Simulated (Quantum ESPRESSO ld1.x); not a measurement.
Input (ld1.x (Quantum ESPRESSO 7.5)):

```
 &input
    zed=92.0,
    iswitch=1,
    rel=1,
    dft='PW91',
    config='[Rn] 5f2 7p1',
    prefix='ld1',
    max_out_wfc=37,
    file_charge='ld1.rho',
 /
```

Command: `OMP_NUM_THREADS=1 ld1.x < ld1.in > ld1.out`

It prints:

```
     Program LD1 v.7.5 starts

     --------------------------- All-electron run ----------------------------

     scalar relativistic calculation

     atomic number is 92.00
     dft =PW91   lsd =0 sic =0 latt =0  beta=0.20 tr2=1.0E-14
     Exchange-correlation= PW91
                           (   1   4   2   2   0   0   0)
     mesh =2141 r(mesh) =  99.30654 a.u. xmin = -8.00 dx = 0.00800
     1 Ry =  13.60569312 eV, c = 137.03599908

     n l     nl                  e(Ry)          e(Ha)          e(eV)
     1 0     1S 1( 2.00)     -8536.8718     -4268.4359   -116150.0578
     2 0     2S 1( 2.00)     -1598.0436      -799.0218    -21742.4908
     2 1     2P 1( 6.00)     -1327.0794      -663.5397    -18055.8346
     3 0     3S 1( 2.00)      -405.2062      -202.6031     -5513.1109
     3 1     3P 1( 6.00)      -330.0328      -165.0164     -4490.3256
     4 0     4S 1( 2.00)      -104.9734       -52.4867     -1428.2353
     4 1     4P 1( 6.00)       -80.4309       -40.2154     -1094.3180
     3 2     3D 1(10.00)      -265.0523      -132.5262     -3606.2208
     5 0     5S 1( 2.00)       -25.1010       -12.5505      -341.5160
     5 1     5P 1( 6.00)       -17.5118        -8.7559      -238.2604
     4 2     4D 1(10.00)       -55.8076       -27.9038      -759.3014
     6 0     6S 1( 2.00)        -5.6482        -2.8241       -76.8479
     5 2     5D 1(10.00)        -9.5341        -4.7670      -129.7180
     4 3     4F 1(14.00)       -29.7101       -14.8550      -404.2262
     6 1     6P 1( 6.00)        -3.7394        -1.8697       -50.8775
     5 3     5F 1( 2.00)        -2.3795        -1.1898       -32.3749
     7 1     7P 1( 1.00)        -1.3356        -0.6678       -18.1720

     final scf error:  6.3E-15 reached in  35 iterations

     Etot =  -55959.053112 Ry,  -27979.526556 Ha, -761361.704096 eV

     Ekin =   65904.780172 Ry,   32952.390086 Ha,  896680.214362 eV
     Encl = -141537.828667 Ry,  -70768.914333 Ha,-1925720.262134 eV
     Eh   =   20620.066428 Ry,   10310.033214 Ha,  280550.295995 eV
     Exc  =    -946.071046 Ry,    -473.035523 Ha,  -12871.952318 eV

     normalization and overlap integrals

     s(1S/1S) =  1.000000  <r> =   0.0136  <r2> =    0.0003  r(max) =   0.0081
     s(1S/2S) = -0.054248
     s(1S/3S) = -0.023709
     s(1S/4S) = -0.012037
     s(1S/5S) = -0.006038
     s(1S/6S) = -0.002763
     s(2S/2S) =  1.000000  <r> =   0.0573  <r2> =    0.0039  r(max) =   0.0481
     s(2S/3S) = -0.015621
     s(2S/4S) = -0.007539
     s(2S/5S) = -0.003737
     s(2S/6S) = -0.001705
     s(2P/2P) =  1.000000  <r> =   0.0534  <r2> =    0.0035  r(max) =   0.0413
     s(2P/3P) = -0.011757
     s(2P/4P) = -0.005412
     s(2P/5P) = -0.002567
     s(2P/6P) = -0.001078
     s(2P/7P) = -0.000478
     s(3S/3S) =  1.000000  <r> =   0.1478  <r2> =    0.0250  r(max) =   0.1362
     s(3S/4S) = -0.005603
     s(3S/5S) = -0.002667
     s(3S/6S) = -0.001207
     s(3P/3P) =  1.000000  <r> =   0.1521  <r2> =    0.0269  r(max) =   0.1395
     s(3P/4P) = -0.004596
     s(3P/5P) = -0.002094
     s(3P/6P) = -0.000872
     s(3P/7P) = -0.000386
     s(4S/4S) =  1.000000  <r> =   0.3201  <r2> =    0.1155  r(max) =   0.3031
     s(4S/5S) = -0.001951
     s(4S/6S) = -0.000859
     s(4P/4P) =  1.000000  <r> =   0.3449  <r2> =    0.1350  r(max) =   0.3257
     s(4P/5P) = -0.001567
     s(4P/6P) = -0.000637
     s(4P/7P) = -0.000281
     s(3D/3D) =  1.000000  <r> =   0.1383  <r2> =    0.0224  r(max) =   0.1142
     s(3D/4D) = -0.003379
     s(3D/5D) = -0.001364
     s(5S/5S) =  1.000000  <r> =   0.6664  <r2> =    0.4961  r(max) =   0.6327
     s(5S/6S) = -0.000568
     s(5P/5P) =  1.000000  <r> =   0.7503  <r2> =    0.6313  r(max) =   0.7020
     s(5P/6P) = -0.000413
     s(5P/7P) = -0.000179
     s(4D/4D) =  1.000000  <r> =   0.3580  <r2> =    0.1474  r(max) =   0.3283
     s(4D/5D) = -0.001140
     s(6S/6S) =  1.000000  <r> =   1.4437  <r2> =    2.3210  r(max) =   1.3421
     s(5D/5D) =  1.000000  <r> =   0.8798  <r2> =    0.8781  r(max) =   0.7979
     s(4F/4F) =  1.000000  <r> =   0.3545  <r2> =    0.1472  r(max) =   0.2866
     s(4F/5F) = -0.000571
     s(6P/6P) =  1.000000  <r> =   1.7365  <r2> =    3.3684  r(max) =   1.5749
     s(6P/7P) = -0.000095
     s(5F/5F) =  1.000000  <r> =   1.3352  <r2> =    2.1278  r(max) =   1.0390
     s(7P/7P) =  1.000000  <r> =   3.8884  <r2> =   16.7404  r(max) =   3.6774

     ------------------------ End of All-electron run ------------------------
```

Run on one thread of a shared host, so times are rough (Intel(R) Xeon(R) Processor @ 2.60GHz): 0.85 s of CPU time, 1.1 s wall, 35 iterations on 2141 mesh points.
